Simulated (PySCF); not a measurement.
FH₆NOSi₂, SMILES O[Si@H](F)N[SiH3]. Heavy atoms are numbered as in [OH:1][Si@H:2]([F:3])[NH:4][SiH3:5]. Hydrogens are named by the atom that carries them.

The structure is a stationary point at PBE0-D3(BJ)/def2-SVP. The structure was generated by enumeration; whether it is a known compound was not checked. Other conformers were not sampled.

The numbers are results of PySCF with PBE/def2-TZVP, not measurements.

ESP charges are fitted to the potential on shells at 1.4 to 2.0 van der Waals radii. Atomic charges (e), one atom of each kind:

```
atom        ESP fit  Mulliken  meta-Löwdin    IAO
----------  -------  --------  -----------  -----
O1 (OH)       -0.61     -0.46        -0.73  -0.78
Si2 (SiH)      0.73      0.58         1.25   1.42
F3            -0.25     -0.28        -0.49  -0.52
N4 (NH)       -0.70     -0.44        -0.79  -0.94
Si5 (SiH3)     0.30      0.21         0.56   0.71
H on O1        0.40      0.31         0.36   0.37
H on Si2      -0.09     -0.06        -0.13  -0.17
H on N4        0.38      0.22         0.25   0.28
H on Si5      -0.07     -0.03        -0.10  -0.13
```

Problem. Give the Mayer and Wiberg (Löwdin basis) orders of the bonds. (Estimate from the structure and the level; the computed values follow.)

Solution. 
```csv
bond,Mayer,Wiberg
O1–Si2,1.24,1.71
Si2–F3,1.16,1.73
Si2–N4,1.15,1.44
N4–Si5,1.11,1.42
```
